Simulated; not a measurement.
Question: Neutral hassium, 108 electrons, occupied as [Rn] 5f14 6d6 7s2 (the NIST ground configuration). Calculated with a radial shooting solver on a logarithmic mesh with Libxc functionals: scalar-relativistic Kohn-Sham, PBE, spin-polarised, spherical densities, point nucleus; open shells are filled with parallel spins first (spin-orbit coupling, left out, can overturn this in heavy ions); hard spherical wall at 3 bohr. Some entries of the table are withheld. Estimate them.

| orbital | occ. | eigenvalue (hartree) | <r> (bohr) |
|---|---|---|---|
| 1s down | 1 | -6436.234 | 0.01044 |
| 1s up | 1 | -6436.234 | 0.01044 |
| 2s up | 1 | -1286.495 | 0.04387 |
| 2s down | 1 | -1286.490 | 0.04387 |
| 2p up | 3 | -984.8754 | 0.04359 |
| 2p down | 3 | -984.8707 | 0.04359 |
| 3s up | 1 | -340.2854 | 0.1142 |
| 3s down | 1 | -340.2837 | 0.1142 |
| 3p up | 3 | -259.5135 | 0.1232 |
| 3p down | 3 | -259.5117 | 0.1232 |
| 3d up | 5 | -207.8352 | 0.1133 |
| 3d down | 5 | -207.8317 | 0.1133 |
| 4s up | 1 | -94.38583 | 0.2441 |
| 4s down | 1 | -94.38170 | 0.2441 |
| 4p up | 3 | -68.27473 | 0.2720 |
| 4p down | 3 | -68.27109 | 0.2720 |
| 4d up | 5 | -48.58910 | 0.2808 |
| 4d down | 5 | -48.58472 | 0.2808 |
| 4f up | 7 | -29.75087 | 0.2680 |
| 4f down | 7 | -29.74668 | 0.2680 |
| 5s up | 1 | -22.81329 | 0.4861 |
| 5s down | 1 | -22.80307 | 0.4861 |
| 5p up | 3 | -14.25587 | 0.5604 |
| 5p down | 3 | -14.24716 | 0.5604 |
| 5d up | 5 | -7.23604 | 0.6377 |
| 5d down | 5 | -7.22783 | 0.6374 |
| 6s up | 1 | -3.16204 | 1.033 |
| 6s down | 1 | -3.12173 | 1.028 |
| 6p up | 3 | -1.08706 | 1.309 |
| 6p down | 3 | -1.01079 | 1.300 |
| 5f up | 7 | -0.82106 | 0.8130 |
| 5f down | 7 | -0.80121 | 0.8071 |
| 6d up | 5 | 0.50557 | 1.645 |
| 6d down | 1 | 0.60447 | 1.642 |
| 7s up | 1 | (1) | 1.867 |
| 7s down | 1 | (2) | 1.872 |
| 7p up | 0 | 1.65177 | 1.885 |
| 7p down | 0 | 1.72578 | 1.893 |
| 6f up | 0 | (3) | (4) |
| 6f down | 0 | (5) | (6) |
| 7d up | 0 | 3.02827 | 1.803 |
| 7d down | 0 | 3.09542 | 1.804 |

Answer: 
(1) 7s up eigenvalue (hartree): 0.68722
(2) 7s down eigenvalue (hartree): 0.77755
(3) 6f up eigenvalue (hartree): 1.92919
(4) 6f up <r> (bohr): 1.885
(5) 6f down eigenvalue (hartree): 2.02323
(6) 6f down <r> (bohr): 1.892

The calculation behind this needed 0.49 s on one thread (processor not recorded).
